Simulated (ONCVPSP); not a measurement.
Plane-wave convergence, ONCV potential for uranium (U)

```json
{
 "Element": "uranium (U)",
 "Generator": "ONCVPSP 4.0.1",
 "Type": "optimised norm-conserving Vanderbilt (ONCV)",
 "Functional": "PBE",
 "Relativity": "scalar-relativistic",
 "Frozen core": "[Xe] 4f14 5d10",
 "Valence charge": "14",
 "Reference configuration": "5f3 6s2 6p6 6d1 7s1.75 7p0.25",
 "Partial waves": "6s+7s: rc 2.80 bohr, ncon 5, nbas 9, qcut 4.8 1/bohr, 3 projectors, debl 0.8 Ha; 6p+7p: rc 3.50 bohr, ncon 4, nbas 7, qcut 4 1/bohr, 2 projectors; 6d: rc 4.00 bohr, ncon 5, nbas 9, qcut 3.8 1/bohr, 2 projectors, debl 3.7 Ha; 5f: rc 1.35 bohr, ncon 3, nbas 7, qcut 9.4 1/bohr, local",
 "Local potential": "the f channel",
 "Core correction": "none"
}
```

**Question.** For each optimised wave give the share of its norm inside rc, the residual kinetic energy above qcut (Ha) and the cutoffs (Ha) for errors of 10, 1, 0.1 and 0.01 mHa per electron.

**Answer.**

```
         wave  norm inside rc  residual KE  10 mHa  1 mHa  0.1 mHa  0.01 mHa
           6s           0.990      4.1e-06     5.3    8.0      9.5      11.5
           7s           0.166      6.6e-06     3.1    7.6      9.6      11.7
s projector 3           0.237      3.1e-05     6.3    8.9     10.9      14.6
           6p           0.986      2.1e-07     3.7    5.0      6.0       6.7
           7p           0.090      6.7e-08     2.4    3.8      5.0       5.9
           6d           0.758      5.7e-07     3.3    4.6      5.5       6.5
d projector 2           0.202      2.2e-04     5.5    6.1      9.9      24.5
           5f           0.515      4.2e-04    35.1   41.8    105.0     197.6
```

The occupied waves need 42 Ha and 105 Ha for 1 and 0.1 mHa. Note: ghosts flagged at negative energy: s at -80.6 eV, p at -24.9 eV; GHOST(+) flagged for d at 108.4 eV. A true bound ghost makes a file unfit for plane-wave use.

Time and hardware: the ONCVPSP run behind this took 8.9 s on one thread (processor not recorded).
